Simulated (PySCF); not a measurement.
Mean harmonic wavenumber (cm⁻¹) of eight silicon and germanium compounds: PBE-D3(BJ) beside PBE0-D3(BJ), computed with PySCF for isolated molecules in the bases named; differences from unrounded values. The eight are the first of their class met in an unordered collection, after screening for sound electronic states; none was chosen by its value. Each level has its own optimised geometry.

| molecule | basis | PBE0-D3(BJ) |
|---|---|---|
| CH₃FO₂Si, SMILES O=C(O)[SiH2]F | def2-SVP | 1091 |
| C3H6FNSi, SMILES C#C[C@H](N)[SiH2]F | def2-SVP | 1234 |
| C2H10GeSi, SMILES C[SiH](C)[GeH3] | def2-SVP | 1288 |
| Si(Cl)2(Me)(NH2) (CH5Cl2NSi), SMILES C[Si](N)(Cl)Cl | def2-SVP | 1224 |
| CH7ClFNSi2, SMILES C[Si@](F)(Cl)N[SiH3] | def2-SVP | 1117 |
| C₂H₇ClO₂Si, SMILES C(CO)[Si@H](O)Cl | def2-SVP | 1282 |
| Si(H)2(Me)(OAc) (C3H8O2Si), SMILES O=C(O[SiH2]C)C | def2-SVP | 1297 |
| C2H4BClO2Si, SMILES OB(O)C#C[SiH2]Cl | def2-SVP | 1046 |

### Question
Estimate the PBE-D3(BJ) values and say how PBE-D3(BJ) differs from PBE0-D3(BJ) over the set. (Estimate from the structure and the level; the computed values follow.)

### Answer

```json
[
 {"molecule": "CH₃FO₂Si, SMILES O=C(O)[SiH2]F", "PBE-D3(BJ)": "1044", "difference": "-47"},
 {"molecule": "C3H6FNSi, SMILES C#C[C@H](N)[SiH2]F", "PBE-D3(BJ)": "1189", "difference": "-45"},
 {"molecule": "C2H10GeSi, SMILES C[SiH](C)[GeH3]", "PBE-D3(BJ)": "1248", "difference": "-40"},
 {"molecule": "Si(Cl)2(Me)(NH2) (CH5Cl2NSi), SMILES C[Si](N)(Cl)Cl", "PBE-D3(BJ)": "1187", "difference": "-37"},
 {"molecule": "CH7ClFNSi2, SMILES C[Si@](F)(Cl)N[SiH3]", "PBE-D3(BJ)": "1081", "difference": "-36"},
 {"molecule": "C₂H₇ClO₂Si, SMILES C(CO)[Si@H](O)Cl", "PBE-D3(BJ)": "1236", "difference": "-46"},
 {"molecule": "Si(H)2(Me)(OAc) (C3H8O2Si), SMILES O=C(O[SiH2]C)C", "PBE-D3(BJ)": "1253", "difference": "-44"},
 {"molecule": "C2H4BClO2Si, SMILES OB(O)C#C[SiH2]Cl", "PBE-D3(BJ)": "1007", "difference": "-39"}
]
```
PBE-D3(BJ) lies below PBE0-D3(BJ) in 8 and above it in 0 of the eight; the mean signed difference is -42 and the largest -47 cm⁻¹.
